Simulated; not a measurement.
Reactions of `ClC[SiH2][GaH2]`.

Calculated with an electronic-structure code (gas phase, PBE0-D4/def2-TZVP geometries, no zero-point term in ΔE). CBS: MP2 limit from def2 TZ/QZ plus the TZ coupled-cluster correction, frozen cores. This one scheme is used for every species, atoms too. For atomizations the MP2-based limit and the directly extrapolated one differ by several kJ/mol either way, and by 10 to 25 for some Ge, Se and Sn compounds, so smaller differences from it don't rank the levels. Double bonds are as drawn, so ΔE can hold a change between cis and trans. DFT in def2-TZVPP. Open shells (•) are unrestricted, without spin–orbit coupling. Spin–orbit coupling would lower the free atoms: a little for C, Cl, Si; clearly for Ga. For Ga, Ge outer-core shells are correlated without core-valence functions, so the limit isn't a true one: a few kJ/mol of doubt a bond, and 10 to 20 or more in all where bonds break to atoms. Scalar relativity is left out up to krypton. Each species was taken in one conformer, which may not be the lowest. Close contacts that the SMILES don't draw, and that count in the energies: Ga···Cl 2.76 Å in `ClC[SiH2][GaH2]`; Cl···Al 2.70 Å in `[NH2][AlH][CH2]Cl`; Ga···Cl 2.78 Å in `Cl[SiH2][CH2][GaH2]`.

```
                                                                reaction  MP2/CBS(def2) (kcal/mol)  ωB97M-V (kcal/mol)
`ClC[SiH2][GaH2]` + `[NH2][AlH2]` → `[NH2][AlH][CH2]Cl` + `[SiH3][GaH2]`                       1.5                 0.4
                               `ClC[SiH2][GaH2]` → `Cl[SiH2][CH2][GaH2]`                     -43.2               -40.0
                 `ClC[SiH2][GaH2]` + `CBS` → `CB(S)CCl` + `[SiH3][GaH2]`                      -1.3                -1.5
           `ClC[SiH2][GaH2]` + `B/C=C/O` → `B/C=C\O[SiH2][GaH2]` + `CCl`                     -11.6               -11.1
                         `ClC[SiH2][GaH2]` + H₂ → `[SiH3][GaH2]` + `CCl`                      -2.2                -4.5
                         `ClC[SiH2][GaH2]` → C• + Cl• + Ga• + 6 H• + Si•                     697.8               695.5
                 `ClC[SiH2][GaH2]` + GeH₄ → `ClC[SiH2][GeH3]` + `[GaH3]`                       2.8                 2.6
                   `ClC[SiH2][GaH2]` + CH₃NH₂ → `CN[SiH2][GaH2]` + `CCl`                      -9.3                -9.1
                          `ClC[SiH2][GaH2]` + H₂ → `C[SiH2][GaH2]` + HCl                     -18.0               -19.2
                       `ClC[SiH2][GaH2]` + PH₃ → `P[SiH2][GaH2]` + `CCl`                      -5.0                -4.1
```

**Question.** Give the CCSD(T)/CBS values in the same order. (Best estimate.)

**Answer.** The program gave: 0.7, -40.0, -1.5, -11.8, -4.2, 696.7, 3.1, -9.1, -19.2, -5.1 kcal/mol.

Largest T1 diagnostic: 0.014, for `B/C=C\O[SiH2][GaH2]`.

Wall-clock times of runs on species here (2 to 14 atoms): PBE0-D4/def2-TZVPP single point (20 runs), 0.05 to 10 s each on 2 to 4 threads, plus one NVIDIA H100 GPU for one of the runs; wB97M-V/def2-TZVPP single point (20 runs), 0.15 to 30 s each on 2 to 4 threads, plus one NVIDIA H100 GPU for one of the runs; CCSD(T)/def2-TZVPP single point (20 runs), 0.1 s to 6 min each on 2 to 4 threads, plus one NVIDIA H100 GPU for 3 of the runs; PBE0-D4/def2-TZVP vibrational analysis (16 runs), 0.15 s to 3 min each on 2 to 4 threads, plus one NVIDIA H100 GPU for 2 of the runs. They ran on various AMD EPYC, Arm Neoverse and Intel Xeon processors (where recorded). Some hosts and some GPUs were shared with other jobs. The program was a development build.
